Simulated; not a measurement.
The gradient vanishes at this geometry of [SiH2(NH2)]+.

```xyz
6

Si     0.3812     0.6602     0.0000
H      1.8670     0.6985     0.0000
H     -0.3286     1.9662     0.0000
N     -0.4480    -0.7759     0.0000
H     -0.7358    -1.2744    -0.8444
H     -0.7358    -1.2744     0.8444
```
Charge +1, spin multiplicity 1.

Minimum or saddle, according to PBE/def2-TZVP, restricted?

First-order saddle, 974i cm⁻¹. Vibrational wavenumbers (cm⁻¹): 974i, 142, 573, 663, 809, 944, 999, 1479, 2195, 2245, 3438, 3511. The lowest imaginary mode moves mainly H6, H5, H2, H3. Stepping along it and relaxing lowers the energy by 24.6 kcal/mol: the bonds are kept, in a shape that is trigonal planar (that point against this one: sorted bond angles differing by up to 9°; H–N–Si–H torsions 0/180° against 90°), and the point group is then C2v (minimum).
